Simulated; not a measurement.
Question: Coulomb parameter of the 4d shell of the ruthenium ion Ru2+ in the model configuration [Kr] 4d4.5 5s1.5, as a second difference U = [E(n + 0.5) + E(n - 0.5) - 2 E(n)] / (0.5)^2 with all orbitals relaxed. "Bare": the charge of the atom changes with n. "Screened": the 5s shell takes up the change at fixed total charge, which measures U(4d,4d) + U(5s,5s) - 2 U(4d,5s). Calculated with a radial shooting solver on a logarithmic mesh with Libxc functionals: Dirac Kohn-Sham, PBE, spin-unpolarised, spherical densities, point nucleus; open shells are shared between the two j in proportion to 2j + 1. Estimate both.

Answer: U(bare) = 13.127 eV, U(screened by 5s) = 1.961 eV.

Timing: 5 timed runs behind this needed 0.11 s of wall time each, on one thread (processor not recorded).
